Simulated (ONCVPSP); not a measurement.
# gold: ONCV pseudisation with PW91, scalar-relativistic reference atom.

The input file (ONCVPSP 4.0.1):

```
# ATOM AND REFERENCE CONFIGURATION
# atsym  z   nc   nv     iexc    psfile
  Au 79.00   11    3  -109134      upf
#
#   n    l    f
    1    0    2.00
    2    0    2.00
    2    1    6.00
    3    0    2.00
    3    1    6.00
    3    2   10.00
    4    0    2.00
    4    1    6.00
    4    2   10.00
    4    3   14.00
    5    0    2.00
    5    1    6.00
    5    2   10.00
    6    0    1.00
#
# PSEUDOPOTENTIAL AND OPTIMIZATION
# lmax
    2
#
#   l,   rc,      ep,       ncon, nbas, qcut
    0    2.35    0.00    4    7    3.60
    1    1.70    0.00    4    8    8.30
    2    2.00    0.00    5   10    9.50
#
# LOCAL POTENTIAL
# lloc, lpopt,  rc(5),   dvloc0
    1    5    1.70    0.00
#
# VANDERBILT-KLEINMAN-BYLANDER PROJECTORs
# l, nproj, debl
    0    3    0.70
    1    0    2.70
    2    1    1.40
#
# MODEL CORE CHARGE
# icmod, fcfact, rcfact
    3    4.50    1.55
#
# LOG DERIVATIVE ANALYSIS
# epsh1, epsh2, depsh
   -4.00    5.00    0.02
#
# OUTPUT GRID
# rlmax, drl
    6.00    0.01
#
# TEST CONFIGURATIONS
# ncnf
    4
# nvcnf
#   n    l    f
    3
    5    1    6.00
    5    2   10.00
    6    0    0.00
#
    3
    5    1    6.00
    5    2    9.00
    6    0    0.00
#
    3
    5    1    6.00
    5    2    8.00
    6    0    0.00
#
    4
    5    1    6.00
    5    2   10.00
    6    0    0.00
    6    1    1.00
#
```

Command:

```bash
oncvpsp.x < Au.dat > Au.out
```

Output (shortened: citation, most of the input echo, consistency checks and plot data are left out):

```
ONCVPSP  (Optimized Norm-Conservinng Vanderbilt PSeudopotential)
scalar-relativistic version 4.0.1

#   n    l    f        energy (Ha)
    1    0    2.00    -2.9691656E+03
    2    0    2.00    -5.2387138E+02
    2    1    6.00    -4.5283115E+02
    3    0    2.00    -1.2364648E+02
    3    1    6.00    -1.0304604E+02
    3    2   10.00    -8.1057777E+01
    4    0    2.00    -2.6836366E+01
    4    1    6.00    -2.0082718E+01
    4    2   10.00    -1.1980000E+01
    4    3   14.00    -2.9853603E+00
    5    0    2.00    -3.9867115E+00
    5    1    6.00    -2.1998641E+00
    5    2   10.00    -2.5498302E-01
    6    0    1.00    -2.1443074E-01

Reference configufation results
  iterations    28
  all-electron total energy (Ha)   -1.90136683D+04

Begin loop to  construct optimized pseudo wave functions
and semi-local pseudopoentials for all angular momenta

   Wellstate for l =  0  n =  7
     eigenvalue =   0.4856
     asymptotic potential =   0.9856
     half-point radius =  5.1498

   Wellstate for l =  0  n =  8
     eigenvalue =   1.1856
     asymptotic potential =   1.6856
     half-point radius =  5.5492

Calculating optimized projector #   1

 for l=   0

    Fraction of norm inside rc  0.358023
    Optimizing pswf for qcut=   3.60 a_B^-1,  ecut=   6.47 Ha
    Residual kinetic energy error=  8.58D-05 Ha
 ERROR pspot:  first pseudo wave function has node,          program will stop
 ERROR pspot: try changing psp parameters for this l
```

The run stopped because the optimised pseudo-wave of the first projector has a node, so the radial equation cannot be inverted for a potential.

The run took about 0.62 s on one core of a shared server CPU.
